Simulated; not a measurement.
Reactions of BH6NOSi, SMILES `BN[SiH2]O`.

Isolated molecules relaxed with PBE0-D4/def2-TZVP; ΔE leaves out vibrations. CBS: MP2 limit from def2 TZ/QZ plus the TZ coupled-cluster correction, frozen cores. This one scheme is used for every species. Each species was taken in one conformer, which may not be the lowest.

Problem. Order these by ΔE at CCSD(T)/CBS, lowest first. (Estimate.)
A. `BN[SiH2]O` + `[CH3][Al]([OH])[SiH3]` → `[CH3][Al]([OH])[SiH2]O` + `BN[SiH3]`
B. `BN[SiH2]O` → `NBO[SiH3]`
C. `BN[SiH2]O` + `C=C(C)B(F)Cl` → `O[SiH2]B(F)Cl` + `BNC(=C)C`
D. `BN[SiH2]O` + `CB(C)C[SiH3]` → `BCB(C)C` + `O[SiH2]N[SiH3]`
E. `BN[SiH2]O` + CH₃OH → `BN[SiH2]OC` + H₂O

Solution. B (-0.59 eV), E (0.00 eV), A (+0.42 eV), D (+0.81 eV), C (+1.47 eV).

Largest T1 diagnostic: 0.013, for `O[SiH2]B(F)Cl`.

Wall-clock times of runs on species here: PBE0-D4/def2-TZVP vibrational analysis (9 runs), 0.8 s to 4.9 min each. They ran on 2 to 4 threads of various AMD EPYC, Arm Neoverse and Intel Xeon processors (where recorded). Some shared hosts; development build.
